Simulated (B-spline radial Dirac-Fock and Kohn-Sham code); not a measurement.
**Elastic scattering of 17.8 keV electrons by neutral seaborgium**

The computed values come from a radial finite-basis atomic code: relativistic (Dirac) partial waves in the static field of the Dirac-Fock atom with Furness-McCarthy exchange, without polarisation or absorption potentials.

```
θ (°)  dσ/dΩ (Å²/sr)  Sherman function
    5           5.21             0.000
   10          0.674            -0.001
   15          0.209             0.004
   20         0.0875             0.014
   25         0.0445             0.017
   30         0.0263             0.005
   35         0.0171            -0.022
   40         0.0119            -0.056
   45        0.00878            -0.082
   50        0.00671            -0.087
   55        0.00526            -0.064
   60        0.00418            -0.011
   65        0.00336             0.065
   70        0.00270             0.155
   75        0.00216             0.249
   80        0.00173             0.332
   85        0.00139             0.385
   90        0.00113             0.387
   95       0.000943             0.314
  100       0.000825             0.159
  105       0.000772            -0.054
  110       0.000778            -0.268
  115       0.000838            -0.428
  120       0.000942            -0.515
  125        0.00108            -0.537
  130        0.00125            -0.518
  135        0.00144            -0.474
  140        0.00164            -0.420
  145        0.00183            -0.362
  150        0.00202            -0.305
  155        0.00219            -0.249
  160        0.00234            -0.195
  165        0.00246            -0.144
  170        0.00255            -0.095
  175        0.00260            -0.047
```

The total elastic cross section is 0.823 Å², the first transport cross section 0.0290 Å² and the second, weighted with (3/2) sin²θ, 0.0472 Å². The mean deflection is ⟨1 − cos θ⟩ = 0.0353, and 0.96 % of the collisions scatter beyond 90°.

On this grid of angles the cross section has a minimum near 105°.

Phase shifts modulo π (rad) for κ = −1 to −5: 1.567, -0.441, 1.431, 0.514, -0.155.
